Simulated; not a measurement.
Results of a calculation; reference values are marked as such.
Species: Np XXXVII. Configuration: [Kr] 4d10 4f11.

Code: a radial shooting solver on a logarithmic mesh with Libxc functionals. Model: scalar-relativistic Kohn-Sham, PBEsol, spin-polarised, spherical densities, finite nucleus; open shells are filled with parallel spins first (spin-orbit coupling, left out, can overturn this in heavy ions); Fermi nuclear charge, rms radius 5.7436 fm.

Energy parts (eV):
| part | energy |
|---|---|
| total | -763780.24 |
| kinetic | 903778.85 |
| electron-nucleus | -1865175.04 |
| Hartree | 209187.61 |
| exchange-correlation | -11571.66 |

Orbitals (lengths in bohr, moments of r in powers of bohr; r(max) is where P^2 peaks):
\begin{tabular}{lrrrrrr}
orbital & occ. & eigenvalue (eV) & <r^4> & <1/r> & r(max) & <r> \\ \hline
1s up & 1 & -120240.1 & 1.852e-07 & 124.9 & 0.007975 & 0.01344 \\
1s down & 1 & -120240.2 & 1.852e-07 & 124.9 & 0.007975 & 0.01344 \\
2s up & 1 & -23582.44 & 0.00002519 & 29.47 & 0.04752 & 0.05640 \\
2s down & 1 & -23582.24 & 0.00002518 & 29.47 & 0.04752 & 0.05640 \\
2p up & 3 & -19749.51 & 0.00002312 & 24.49 & 0.04070 & 0.05267 \\
2p down & 3 & -19749.34 & 0.00002312 & 24.49 & 0.04070 & 0.05267 \\
3s up & 1 & -6876.258 & 0.0008798 & 10.88 & 0.1344 & 0.1453 \\
3s down & 1 & -6872.182 & 0.0008785 & 10.89 & 0.1344 & 0.1452 \\
3p up & 3 & -5812.776 & 0.001052 & 9.485 & 0.1374 & 0.1495 \\
3p down & 3 & -5808.458 & 0.001050 & 9.490 & 0.1373 & 0.1495 \\
3d up & 5 & -4906.160 & 0.0008079 & 8.791 & 0.1122 & 0.1360 \\
3d down & 5 & -4902.781 & 0.0008059 & 8.795 & 0.1122 & 0.1359 \\
4s up & 1 & -2603.120 & 0.01628 & 4.858 & 0.2963 & 0.3086 \\
4s down & 1 & -2597.254 & 0.01631 & 4.854 & 0.2964 & 0.3088 \\
4p up & 3 & -2245.328 & 0.02175 & 4.300 & 0.3157 & 0.3298 \\
4p down & 3 & -2239.870 & 0.02181 & 4.295 & 0.3157 & 0.3300 \\
4d up & 5 & -1895.222 & 0.02513 & 3.931 & 0.3159 & 0.3366 \\
4d down & 5 & -1889.826 & 0.02523 & 3.926 & 0.3161 & 0.3369 \\
4f up & 7 & -1536.650 & 0.02293 & 3.640 & 0.2684 & 0.3208 \\
4f down & 4 & -1530.458 & 0.02312 & 3.635 & 0.2687 & 0.3213 \\
5s up & 0 & -1318.486 & 0.1822 & 2.516 & 0.5737 & 0.5746 \\
5s down & 0 & -1315.746 & 0.1831 & 2.512 & 0.5744 & 0.5754 \\
5p up & 0 & -1178.435 & 0.2439 & 2.281 & 0.6183 & 0.6165 \\
5p down & 0 & -1176.064 & 0.2453 & 2.276 & 0.6191 & 0.6174 \\
\end{tabular}

The highest occupied level is 4f down at -1530.5 eV. Spin moment in Bohr magnetons: 3.

Cost: the run behind this took 0.21 s of wall time on one thread (processor not recorded).
